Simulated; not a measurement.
Species: CH$_{3}$F$_{3}$Si, charge 0, singlet. CH3F3Si (trifluoro(methyl)silane, SMILES F[Si](C)(F)F).
B3LYP-D3(BJ)/def2-TZVP minimum from the program:
```
Si
F 1 1.5847
F 1 1.5847 2 107.11
F 1 1.5847 2 107.11 3 -114.64
C 1 1.8327 2 111.74 3 122.68
H 5 1.0910 1 110.56 2 60.00
H 5 1.0910 6 108.37 1 121.31
H 5 1.0910 6 108.37 7 117.39
```

Total energies in hartree. UHF or UKS for unpaired electrons; spin-orbit terms are left out. Cores are frozen in correlated methods. No relativity. For partners of very few electrons the exact lower level stands in for a higher one.

```csv
species,HF/cc-pV(T+d)Z,CCSD(T)/cc-pV(T+d)Z,HF/cc-pV(Q+d)Z,CCSD(T)/cc-pV(Q+d)Z,CCSD(T)/cc-pV(D+d)Z,CCSDT(Q)/cc-pV(D+d)Z
"1: CH3F3Si (trifluoro(methyl)silane, SMILES F[Si](F)(F)C)",-627.25348,-628.34488,-627.28957,-628.47132,-627.93048,-627.93296
2: C (triplet),-37.69157,-37.78076,-37.69331,-37.78654,-37.76038,-37.76071
3: Si (triplet),-288.85649,-288.93344,-288.85845,-288.93781,-288.91643,-288.91690
4: F (doublet),-99.40552,-99.62036,-99.41377,-99.65026,-99.52757,-99.52776
5: H (doublet),-0.49981,-0.49981,-0.49995,-0.49995,-0.49928,-0.49928
```

Question: Work out the atomisation energy (electronic, to ground-state atoms) in kcal/mol: take Hartree-Fock from cc-pV(Q+d)Z, extrapolate the CCSD(T) correlation energy as X^-3 (X = 3, 4), and add CCSDT(Q) - CCSD(T) in cc-pV(D+d)Z. 1 hartree = 627.51 kcal/mol.

Answer: 
Species 1: correlation (64·(-1.18175) - 27·(-1.09140))/37 = -1.24768; step -0.00248; E1 = -627.28957 + (-1.24768) + (-0.00248) = -628.53973
Species 2: correlation (64·(-0.09323) - 27·(-0.08919))/37 = -0.09618; step -0.00033; E2 = -37.69331 + (-0.09618) + (-0.00033) = -37.78982
Species 3: correlation (64·(-0.07936) - 27·(-0.07695))/37 = -0.08112; step -0.00047; E3 = -288.85845 + (-0.08112) + (-0.00047) = -288.94004
Species 4: correlation (64·(-0.23649) - 27·(-0.21484))/37 = -0.25229; step -0.00019; E4 = -99.41377 + (-0.25229) + (-0.00019) = -99.66625
Species 5: correlation (64·(0.00000) - 27·(0.00000))/37 = 0.00000; step +0.00000; E5 = -0.49995 + (0.00000) + (+0.00000) = -0.49995
-1·E1 +1·E2 +1·E3 +3·E4 +3·E5 = 1.31127 hartree = 822.8 kcal/mol.
